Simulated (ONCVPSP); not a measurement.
## Varying the ONCV potential for astatine

Base potential:

| Property | Result |
| --- | --- |
| Element | At (Z = 85) |
| Generator | ONCVPSP 4.0.1 |
| Type | optimised norm-conserving Vanderbilt (ONCV) |
| Functional | PBEsol |
| Relativity | scalar-relativistic |
| Frozen core | [Xe] 4f14 5d10 |
| Valence charge | 7 |
| Reference configuration | 6s2 6p5 |
| Partial waves | 6s: rc 1.75 bohr, ncon 4, nbas 9, qcut 3.2 1/bohr, 1 projector; 6p: rc 1.80 bohr, ncon 4, nbas 8, qcut 5.4 1/bohr, 2 projectors, debl 1.4 Ha |
| Local potential | polynomial inside 1.65 bohr (lpopt 5, dvloc0 0 Ha) |
| Core correction | Teter function, fcfact 3, rcfact 1.4 |

Cutoffs, loose and tight: the cutoffs (Ha) at which the residual kinetic energy of the hardest occupied pseudo-wave falls to 1 and 0.1 mHa per electron. They do not see the model core or the augmentation charge, which bear on the density cutoff. Test errors are all-electron minus pseudo excitation energies from the reference, over the configurations 6s2 6p4; 6s2 6p3; 6s2 6p2; 6s2 6p4.5. A dash means not determined; rows that change the core or the reference have their own tests.

A true bound ghost makes a file unfit for plane-wave use even where its test errors are small: the radial tests pick states by their node count and pass the ghost by.

```tsv
change	outcome	cutoff, loose	cutoff, tight	bound ghosts	GHOST(+) flags above zero	largest test error (meV)
base	generated	43 Ha	75 Ha	s, p	none	-204
core correction Teter function, fcfact 3, rcfact 0.98	generated	43 Ha	75 Ha	s, p	none	-108
core correction Teter function, fcfact 3, rcfact 1.1	generated	43 Ha	75 Ha	s, p	none	-106
core correction Teter function, fcfact 3, rcfact 1.2	generated	43 Ha	75 Ha	s, p	none	-115
core correction Teter function, fcfact 3, rcfact 1.3	generated	43 Ha	75 Ha	s, p	none	-144
core correction Teter function, fcfact 3, rcfact 1.42	generated	43 Ha	75 Ha	s, p	none	-220
core correction Teter function, fcfact 3, rcfact 1.58	generated	43 Ha	75 Ha	s, p	none	-408
core correction Teter function, fcfact 3, rcfact 1.8	generated	43 Ha	75 Ha	s, p	none	-773
core correction Teter function, fcfact 3, rcfact 1.94	generated	43 Ha	75 Ha	s, p	none	-1010
core correction Teter function, fcfact 3, rcfact 2.06	generated	43 Ha	75 Ha	s, p	none	-1189
```

Q: What comes out with this change to the base: core correction Teter function, fcfact 3, rcfact 1.68?

A: outcome: generated; cutoff, loose: 43 Ha; cutoff, tight: 75 Ha; bound ghosts: s, p; GHOST(+) flags above zero: none; largest test error (meV): -566.

Reading the sweep of the rcfact (base included, trends over the rows without a ghost): Bound ghosts are found at 0.98, 1.1, 1.2, 1.3, 1.4, 1.42, 1.58, 1.68, 1.8, 1.94, 2.06. Every judged row has one, so this setting neither creates nor removes them.

Timing: 11 timed runs behind this took 3 to 3.2 s of wall time each (median 3.1 s), on one thread (processor not recorded).
